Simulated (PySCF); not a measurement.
A PySCF script (with the pyscf-properties extension) for the NMR shieldings of SMILES C=CCC[NH][GeH3], C₄H₁₁GeN, on a GFN2-xTB geometry:

```python
import basis_set_exchange as bse
import numpy as np
from pyscf import gto, dft
from pyscf.prop import nmr

atoms = """
C     2.657041   -0.925157    0.389379
C     2.164699    0.183221   -0.130740
C     0.730968    0.462822   -0.456249
C    -0.244864   -0.678574   -0.165865
N    -1.616322   -0.367634   -0.520781
Ge   -2.641473    0.741971    0.475721
H     3.710503   -1.029520    0.587311
H     2.043497   -1.772589    0.640813
H     2.832318    1.005257   -0.362076
H     0.409910    1.345441    0.111457
H     0.662037    0.728468   -1.517594
H     0.063912   -1.574976   -0.714043
H    -0.229503   -0.905004    0.903453
H    -1.707207   -0.249277   -1.521674
H    -2.221174    2.192557    0.545457
H    -4.000571    0.669882   -0.135246
H    -2.620768    0.185142    1.860768
"""
names = dict.fromkeys(["C", "N", "Ge", "H"], "pcSseg-1")
basis = {el: gto.basis.parse(bse.get_basis(n, elements=[el], fmt="nwchem")) for el, n in names.items()}
mol = gto.M(atom=atoms, basis=basis, charge=0, verbose=0)
mf = dft.RKS(mol, xc="PBE0")
mf.grids.level = 2
mf.grids.alignment = dft.numint.BLKSIZE   # the property module wants whole blocks of grid points
mf.conv_tol = 1e-9
mf.kernel()

calc = nmr.RKS(mf)   # GIAO
C = mf.mo_coeff
Co = C[:, mf.mo_occ > 0]
resp = mf.gen_response(singlet=True, hermi=2)
def vind(x):   # induced exchange potential for any number of trial vectors
    d = np.einsum("pi,xij,qj->xpq", C, 2 * x.reshape(-1, C.shape[1], Co.shape[1]), Co, optimize=True)
    return np.einsum("xpq,pi,qj->xij", resp(d - d.transpose(0, 2, 1)), C, Co, optimize=True).ravel()
mo1, _ = nmr.rhf.solve_mo1(calc, with_cphf=vind)
sigma = calc.kernel(mo1)
for i, s in enumerate(sigma):   # ppm
    w = np.linalg.eigvalsh((s + s.T) / 2)
    print("%2d %-2s iso %8.1f  s11 %8.1f  s22 %8.1f  s33 %8.1f" % (i, mol.atom_pure_symbol(i), w.mean(), *w))
```

Question: What are the results?

Answer: 
```
 0 C  iso     68.7  s11    -43.3  s22     78.6  s33    170.7
 1 C  iso     41.2  s11    -79.0  s22     44.0  s33    158.7
 2 C  iso    144.7  s11    127.5  s22    138.9  s33    167.8
 3 C  iso    139.0  s11    118.4  s22    133.5  s33    165.0
 4 N  iso    248.4  s11    209.5  s22    237.6  s33    298.2
 5 Ge iso   1477.0  s11   1346.9  s22   1414.3  s33   1669.8
 6 H  iso     26.4  s11     24.0  s22     25.4  s33     29.8
 7 H  iso     26.6  s11     23.5  s22     24.7  s33     31.5
 8 H  iso     25.4  s11     23.4  s22     24.8  s33     28.0
 9 H  iso     29.2  s11     24.4  s22     31.1  s33     32.1
10 H  iso     29.8  s11     25.8  s22     29.9  s33     33.6
11 H  iso     28.3  s11     22.1  s22     28.5  s33     34.2
12 H  iso     28.9  s11     23.5  s22     29.4  s33     33.7
13 H  iso     32.2  s11     22.4  s22     31.1  s33     43.2
14 H  iso     26.9  s11     19.5  s22     22.9  s33     38.3
15 H  iso     27.5  s11     20.7  s22     22.6  s33     39.2
16 H  iso     27.6  s11     21.1  s22     23.1  s33     38.6
```

These numbers come from an equivalent density-fitted implementation of the same equations, which agrees with the script to about 0.01 ppm for H and up to a few tenths of a ppm for heavy atoms, so last digits may differ.

Relativistic effects, spin–orbit coupling among them, are left out; they matter for Ge and for the light atoms bonded to it.

Size and cost of the density-fitted run: 181 basis functions, 39 s wall time on 1 thread of an Arm Neoverse V1, shared host; peak memory 0.75 GiB.
